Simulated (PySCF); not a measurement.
Constitutional and geometric isomers with formula CH4B2O. All species are isolated molecules in the gas phase. One relaxed conformer stands for each flexible species; it need not be the lowest. Strings in code marks are SMILES.

Level of theory: B3LYP-D3(BJ)/def2-TZVP run with PySCF. All candidates: neutral, multiplicity 1. B3LYP has the VWN-RPA correlation part, as in Gaussian. Excitations are Tamm–Dancoff values on a coarser integration grid. The basis has no diffuse functions, so Rydberg states are missing or too high.

The T1 excitation (TDA) is 3.02 eV. The HOMO is -7.03 eV and the S1 excitation (TDA) comes out as 3.68 eV.

Task: Which member has these values?
A. `B=BCO`
B. `C=BBO`
C. `BBC=O`
D. `[H]/B=C/OB`

Result: C, `BBC=O`. The others give `B=BCO`: 2.84 eV, -5.61 eV, 0.08 eV; `[H]/B=C/OB`: 1.84 eV, -6.28 eV, 2.32 eV; `C=BBO`: 2.99 eV, -6.67 eV, 3.37 eV
